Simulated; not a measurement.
Reactions of C2H3ClOSe, SMILES `OC=C(Cl)[SeH]`.

Gas-phase electronic energies from the program, PBE0-D4/def2-TZVP geometries. CCSD(T)/CBS adds triple-zeta CCSD(T) − MP2 to the extrapolated MP2 energy (def2 sets, frozen cores). This one scheme is used for every species. Double bonds are as drawn, so ΔE can hold a change between cis and trans. For Ge, Se outer-core shells are correlated without core-valence functions, which leaves a few kJ/mol of doubt a bond. Scalar relativity is left out up to krypton. One conformer a species, not always the lowest.

Problem. Order these by ΔE at CCSD(T)/CBS, lowest first. (Estimate.)
A. `O/C=C(/Cl)[SeH]` + `N=C[SiH2]F` → `N=C[SiH2][SeH]` + `O/C=C(/F)Cl`
B. `O/C=C(/Cl)[SeH]` + `C[O][GeH2][Cl]` → `C[O][GeH]([Cl])[SeH]` + `O/C=C\Cl`
C. `O/C=C(/Cl)[SeH]` + `O=[CH][GeH3]` → `O=[CH][GeH2][SeH]` + `O/C=C\Cl`
D. `O/C=C(/Cl)[SeH]` + `C#CSC` → `CSC#C[SeH]` + `O/C=C\Cl`
E. `O/C=C(/Cl)[SeH]` + `[F][AlH2]` → `[F][AlH][SeH]` + `O/C=C\Cl`

Solution. E (-45.8 kcal/mol), B (-33.9 kcal/mol), C (-30.6 kcal/mol), D (-7.3 kcal/mol), A (+25.7 kcal/mol).

Largest T1 diagnostic: 0.014, for `O=[CH][GeH3]`.

Wall-clock times of runs on species here: PBE0-D4/def2-TZVP vibrational analysis (10 runs), 3 s to 2.4 min each. They ran on 2 to 4 threads of various AMD EPYC, Arm Neoverse and Intel Xeon processors (where recorded). Some shared hosts; development build.
